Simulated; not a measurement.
Species: At30+. Configuration: [Xe] 6s1 (not the ground configuration). All-electron calculation, scalar-relativistic Kohn-Sham, LDA (Slater exchange, Perdew-Wang correlation), spin-unpolarised, spherical densities, finite nucleus; Fermi nuclear charge, rms radius 5.5391 fm. Program: a radial shooting solver on a logarithmic mesh with Libxc functionals.

Unscreened Slater integrals over Kohn-Sham orbitals (hartree). Empty in this configuration: 5d.

integral      value
F0(6s,6s)   0.86340
F0(6s,5p)   0.99992
G1(6s,5p)   0.10437
F0(6s,5s)    1.0141
G0(6s,5s)  0.073661
F0(6s,4d)    1.1182
G2(6s,4d)  0.061012
F0(6s,5d)   0.98761
G2(6s,5d)   0.13558
F0(5p,5p)    1.3278
F2(5p,5p)   0.70944
F0(5p,5s)    1.3656
G1(5p,5s)   0.92085
F0(5p,4d)    1.6043
F2(5p,4d)   0.56404
G1(5p,4d)   0.15680
G3(5p,4d)   0.16147
F0(5p,5d)    1.2938
F2(5p,5d)   0.68177
G1(5p,5d)   0.86523
G3(5p,5d)   0.55343
F0(5s,5s)    1.4087
F0(5s,4d)    1.6785
G2(5s,4d)   0.19047
F0(5s,5d)    1.3277
G2(5s,5d)   0.66028
F0(4d,4d)    2.4547
F2(4d,4d)    1.2503
F4(4d,4d)   0.84942
F0(4d,5d)    1.5490
F2(4d,5d)   0.51951
F4(4d,5d)   0.27236
G0(4d,5d)   0.12786
G2(4d,5d)   0.16021
G4(4d,5d)   0.13908
F0(5d,5d)    1.2638
F2(5d,5d)   0.66328
F4(5d,5d)   0.46092

Timing: the calculation behind this took 0.09 s of wall time on one thread (processor not recorded).
